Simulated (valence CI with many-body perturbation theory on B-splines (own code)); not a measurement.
**Th⁴⁹⁺: E2, M1 decay**

Level of theory: configuration interaction combined with many-body perturbation theory (CI+MBPT): five valence electrons over a frozen Dirac-Fock core [Kr], radial functions for each j: 7 s, 7 p, 8 d, 6 f, 4 g, 1 h, with the one-electron correlation potential Σ1 (screened to all orders), the two-electron term Σ2, the three-electron term Σ3, Breit, model QED; selected single and double excitations, second order for the rest (own B-spline code, finite nucleus).

No measured spectrum was set against this ion. As an estimate, large intervals hold to a few tenths of a per cent, small ones and those within an open d or f shell to about a per cent. The list stops below the first excitations out of the core. Only levels of the ground parity were solved; by the run's estimate the other parity begins above the list, which can be wrong where configurations are misplaced.

Lines 51 to 100 of 120 in falling wavelength, among levels below 1428700 cm⁻¹, chosen from the decays that carry over 1 % of a level's rate. Wavelengths and rates use the calculated energies. Electric multipoles are in the length gauge, E1 and E2 with the static RPA response of the core. S is in atomic units (e²a₀⁴ for E2 and M2, e²a₀⁶ for E3), for M1 in squared Bohr magnetons. Weak lines are less certain than strong ones. Lines between different terms over intervals too small for the method are left out, as are lines whose strength nearly cancels. The highest levels of a list are the least certain.

Levels are named by their leading jj configuration (3d3/2^4 stands for four electrons in 3d with j = 3/2), which in mixed levels can hold well under half, so a name can repeat and another be missing. Letters in brackets count levels of one name in rising energy.

| λ vac (nm) | Upper | Lower | Type | A (s⁻¹) | S (a.u.) |
| --- | --- | --- | --- | --- | --- |
| 24.65 | (4d3/2 4d5/2^4) J=7/2 [a] | (4d3/2^2 4d5/2^3) J=5/2 [b] | M1 | 4.40e+05 | 1.96e+00 |
| 24.62 | (4d3/2 4d5/2^4) J=5/2 [a] | (4d3/2^2 4d5/2^3) J=7/2 [a] | M1 | 6.47e+05 | 2.15e+00 |
| 24.61 | (4d3/2^2 4d5/2^3) J=3/2 [b] | (4d3/2^3 4d5/2^2) J=1/2 | M1 | 9.04e+04 | 2.00e-01 |
| 24.56 | (4d3/2 4d5/2^4) J=9/2 | (4d3/2^2 4d5/2^3) J=7/2 [b] | M1 | 2.63e+05 | 1.44e+00 |
| 24.49 | (4d3/2^2 4d5/2^3) J=13/2 | (4d3/2^3 4d5/2^2) J=11/2 | M1 | 2.07e+05 | 1.58e+00 |
| 24.46 | (4d3/2^2 4d5/2^3) J=1/2 [a] | (4d3/2^3 4d5/2^2) J=3/2 [a] | M1 | 1.31e+06 | 1.42e+00 |
| 24.40 | (4d3/2^3 4d5/2^2) J=3/2 [a] | (4d3/2^4 4d5/2) J=5/2 | M1 | 1.35e+06 | 2.92e+00 |
| 24.07 | (4d3/2 4d5/2^4) J=9/2 | (4d3/2^2 4d5/2^3) J=9/2 [b] | M1 | 8.24e+05 | 4.26e+00 |
| 24.05 | (4d3/2 4d5/2^4) J=3/2 [a] | (4d3/2^2 4d5/2^3) J=5/2 [b] | M1 | 3.84e+05 | 7.91e-01 |
| 24.02 | (4d3/2^2 4d5/2^3) J=7/2 [b] | (4d3/2^3 4d5/2^2) J=5/2 [b] | M1 | 2.78e+04 | 1.14e-01 |
| 23.96 | (4d3/2^2 4d5/2^3) J=3/2 [a] | (4d3/2^3 4d5/2^2) J=3/2 [a] | M1 | 1.24e+06 | 2.53e+00 |
| 23.90 | (4d3/2 4d5/2^4) J=5/2 [b] | (4d3/2^2 4d5/2^3) J=3/2 [b] | M1 | 4.57e+05 | 1.39e+00 |
| 23.86 | (4d3/2 4d5/2^4) J=5/2 [b] | (4d3/2^2 4d5/2^3) J=5/2 [c] | M1 | 9.44e+04 | 2.85e-01 |
| 23.86 | (4d3/2 4d5/2^4) J=3/2 [a] | (4d3/2^2 4d5/2^3) J=3/2 [a] | M1 | 1.38e+06 | 2.78e+00 |
| 23.77 | (4d3/2^2 4d5/2^3) J=5/2 [b] | (4d3/2^3 4d5/2^2) J=3/2 [a] | M1 | 2.07e+05 | 6.18e-01 |
| 23.69 | (4d3/2^2 4d5/2^3) J=5/2 [c] | (4d3/2^3 4d5/2^2) J=5/2 [b] | M1 | 4.90e+04 | 1.45e-01 |
| 23.66 | (4d3/2^2 4d5/2^3) J=3/2 [b] | (4d3/2^3 4d5/2^2) J=5/2 [b] | M1 | 3.86e+05 | 7.58e-01 |
| 23.64 | (4d3/2^2 4d5/2^3) J=9/2 [b] | (4d3/2^3 4d5/2^2) J=9/2 | M1 | 9.34e+05 | 4.58e+00 |
| 23.49 | (4d3/2 4d5/2^4) J=11/2 | (4d3/2^2 4d5/2^3) J=13/2 | M1 | 2.98e+05 | 1.72e+00 |
| 23.38 | (4d3/2^2 4d5/2^3) J=5/2 [b] | (4d3/2^3 4d5/2^2) J=7/2 [a] | M1 | 4.89e+05 | 1.39e+00 |
| 23.38 | (4d3/2 4d5/2^4) J=3/2 [a] | (4d3/2^2 4d5/2^3) J=1/2 [a] | M1 | 9.69e+05 | 1.83e+00 |
| 23.18 | (4d3/2^2 4d5/2^3) J=7/2 [b] | (4d3/2^3 4d5/2^2) J=9/2 | M1 | 2.84e+05 | 1.05e+00 |
| 23.15 | (4d3/2^2 4d5/2^3) J=1/2 [b] | (4d3/2^3 4d5/2^2) J=1/2 | M1 | 6.08e+05 | 5.60e-01 |
| 23.10 | (4d3/2^3 4d5/2^2) J=9/2 | (4d3/2^4 4d5/2) J=5/2 | E2 | 5.29e+02 | 3.11e-03 |
| 23.06 | (4d3/2 4d5/2^4) J=7/2 [a] | (4d3/2^2 4d5/2^3) J=9/2 [a] | M1 | 8.96e+05 | 3.26e+00 |
| 22.97 | (4d3/2^2 4d5/2^3) J=7/2 [a] | (4d3/2^3 4d5/2^2) J=5/2 [a] | M1 | 3.86e+05 | 1.39e+00 |
| 22.97 | (4d3/2^2 4d5/2^3) J=7/2 [c] | (4d3/2^3 4d5/2^2) J=7/2 [b] | M1 | 3.54e+05 | 1.27e+00 |
| 22.58 | (4d3/2^2 4d5/2^3) J=9/2 [b] | (4d3/2^3 4d5/2^2) J=11/2 | M1 | 3.07e+05 | 1.31e+00 |
| 22.53 | (4d3/2 4d5/2^4) J=5/2 [a] | (4d3/2^2 4d5/2^3) J=5/2 [a] | M1 | 3.01e+06 | 7.64e+00 |
| 22.51 | (4d3/2 4d5/2^4) J=11/2 | (4d3/2^2 4d5/2^3) J=9/2 [a] | M1 | 3.82e+05 | 1.94e+00 |
| 22.44 | (4d3/2 4d5/2^4) J=7/2 [a] | (4d3/2^2 4d5/2^3) J=7/2 [a] | M1 | 7.61e+05 | 2.55e+00 |
| 22.32 | (4d3/2^3 4d5/2^2) J=5/2 [b] | (4d3/2^4 4d5/2) J=5/2 | M1 | 1.59e+04 | 3.94e-02 |
| 22.32 | (4d3/2^3 4d5/2^2) J=5/2 [b] | (4d3/2^4 4d5/2) J=5/2 | E2 | 2.37e+03 | 7.04e-03 |
| 22.20 | (4d3/2 4d5/2^4) J=11/2 | (4d3/2^2 4d5/2^3) J=11/2 | M1 | 1.22e+06 | 5.94e+00 |
| 22.12 | (4d3/2^2 4d5/2^3) J=3/2 [c] | (4d3/2^3 4d5/2^2) J=3/2 [b] | M1 | 2.31e+05 | 3.72e-01 |
| 22.12 | (4d3/2^2 4d5/2^3) J=7/2 [c] | (4d3/2^3 4d5/2^2) J=5/2 [b] | M1 | 1.58e+05 | 5.06e-01 |
| 22.07 | (4d3/2^2 4d5/2^3) J=9/2 [b] | (4d3/2^3 4d5/2^2) J=7/2 [a] | M1 | 2.48e+05 | 9.90e-01 |
| 21.81 | (4d3/2 4d5/2^4) J=5/2 [b] | (4d3/2^2 4d5/2^3) J=5/2 [b] | M1 | 6.21e+05 | 1.43e+00 |
| 21.73 | (4d3/2^2 4d5/2^3) J=5/2 [c] | (4d3/2^3 4d5/2^2) J=3/2 [a] | M1 | 2.66e+05 | 6.08e-01 |
| 21.70 | (4d3/2^2 4d5/2^3) J=3/2 [b] | (4d3/2^3 4d5/2^2) J=3/2 [a] | M1 | 1.69e+05 | 2.55e-01 |
| 21.68 | (4d3/2^2 4d5/2^3) J=7/2 [b] | (4d3/2^3 4d5/2^2) J=7/2 [a] | M1 | 2.02e+04 | 6.10e-02 |
| 21.65 | (4d3/2 4d5/2^4) J=5/2 [b] | (4d3/2^2 4d5/2^3) J=3/2 [a] | M1 | 2.12e+05 | 4.78e-01 |
| 21.53 | (4d3/2^3 4d5/2^2) J=1/2 | (4d3/2^4 4d5/2) J=5/2 | E2 | 1.71e+03 | 1.42e-03 |
| 21.52 | (4d3/2^3 4d5/2^2) J=7/2 [b] | (4d3/2^4 4d5/2) J=5/2 | M1 | 2.86e+04 | 8.45e-02 |
| 21.41 | (4d3/2^2 4d5/2^3) J=5/2 [c] | (4d3/2^3 4d5/2^2) J=7/2 [a] | M1 | 5.57e+05 | 1.22e+00 |
| 21.41 | (4d3/2^2 4d5/2^3) J=7/2 [c] | (4d3/2^3 4d5/2^2) J=9/2 | M1 | 3.47e+05 | 1.01e+00 |
| 21.33 | (4d3/2 4d5/2^4) J=9/2 | (4d3/2^2 4d5/2^3) J=9/2 [a] | M1 | 2.66e+04 | 9.58e-02 |
| 21.27 | (4d3/2^2 4d5/2^3) J=9/2 [c] | (4d3/2^3 4d5/2^2) J=7/2 [b] | M1 | 3.73e+05 | 1.33e+00 |
| 21.20 | (4d3/2^2 4d5/2^3) J=5/2 [d] | (4d3/2^3 4d5/2^2) J=3/2 [b] | M1 | 3.65e+05 | 7.73e-01 |
| 21.19 | (4d3/2^2 4d5/2^3) J=3/2 [a] | (4d3/2^3 4d5/2^2) J=5/2 [a] | M1 | 6.88e+05 | 9.71e-01 |

Timing: the calculation behind this needed 4 min on one thread of Arm Neoverse V1. The host was shared, so the time is rough.
